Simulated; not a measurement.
CdMe(OMe) (C2H6CdO), 10 atoms. Hardware: 4 threads of Intel Xeon on a shared host.

In the def2 sets Cd takes a core potential; there is no spin–orbit coupling. Correlated methods freeze 3 core orbitals; core or outer-core shells of Cd are correlated, in sets that lack core-valence functions.

Question: How many basis functions does each of these runs have, and roughly what does it cost? PBE0-D4/def2-SVP, charge 1 doublet at the geometry of the charge 0 singlet, energy with a search over starts; r2SCAN-D4/def2-TZVPD, charge 0 singlet, energy, from earlier orbitals; B2PLYP/def2-TZVP, charge 0 singlet, energy, from earlier orbitals; PBE0-D4/def2-SVP, charge 0 singlet, frequencies; CCSD(T)/def2-TZVP, charge 0 singlet, energy, from earlier orbitals; PBE-D4/def2-TZVP, charge 0 triplet at the geometry of the charge 0 singlet, energy, from earlier orbitals; PBE-D4/def2-TZVP, charge 1 doublet at the geometry of the charge 0 singlet, energy, from earlier orbitals; revPBE-D4/def2-TZVP, charge 0 singlet, energy, from earlier orbitals; BHLYP-D4/def2-TZVP, charge 0 singlet, energy, from earlier orbitals; BLYP-D4/def2-TZVP, charge 0 singlet, energy, from earlier orbitals; r2SCAN-D4/def2-TZVP, charge 0 singlet, energy, from earlier orbitals; B3LYP-D4/def2-TZVP, charge 0 singlet, energy, from earlier orbitals.

Answer: Other jobs shared the machine, so times can vary by a factor of up to 3. A dash marks memory too small to be measured apart from the calling script's.

| run | functions | fitting or Cholesky vectors | wall time | peak host memory (GiB) |
| --- | --- | --- | --- | --- |
| revPBE-D4/def2-TZVP, charge 0 singlet, energy, from earlier orbitals | 169 | 1144 | 2.1 s | – |
| BLYP-D4/def2-TZVP, charge 0 singlet, energy, from earlier orbitals | 169 | 1144 | 2.4 s | – |
| BHLYP-D4/def2-TZVP, charge 0 singlet, energy, from earlier orbitals | 169 | 1349 | 3.1 s | – |
| r2SCAN-D4/def2-TZVP, charge 0 singlet, energy, from earlier orbitals | 169 | 1144 | 3.3 s | – |
| B3LYP-D4/def2-TZVP, charge 0 singlet, energy, from earlier orbitals | 169 | 1173 | 3.3 s | – |
| r2SCAN-D4/def2-TZVPD, charge 0 singlet, energy, from earlier orbitals | 208 | 1207 | 4.9 s | – |
| B2PLYP/def2-TZVP, charge 0 singlet, energy, from earlier orbitals | 169 | 1276 | 6 s | – |
| PBE-D4/def2-TZVP, charge 1 doublet at the geometry of the charge 0 singlet, energy, from earlier orbitals | 169 | 1144 | 7 s | – |
| PBE-D4/def2-TZVP, charge 0 triplet at the geometry of the charge 0 singlet, energy, from earlier orbitals | 169 | 1144 | 7 s | – |
| PBE0-D4/def2-SVP, charge 1 doublet at the geometry of the charge 0 singlet, energy with a search over starts | 103 | 1064 | 12 s | – |
| CCSD(T)/def2-TZVP, charge 0 singlet, energy, from earlier orbitals | 169 | 1276 | 88 s | 2 |
| PBE0-D4/def2-SVP, charge 0 singlet, frequencies | 103 | 1138 | 2.2 min | – |
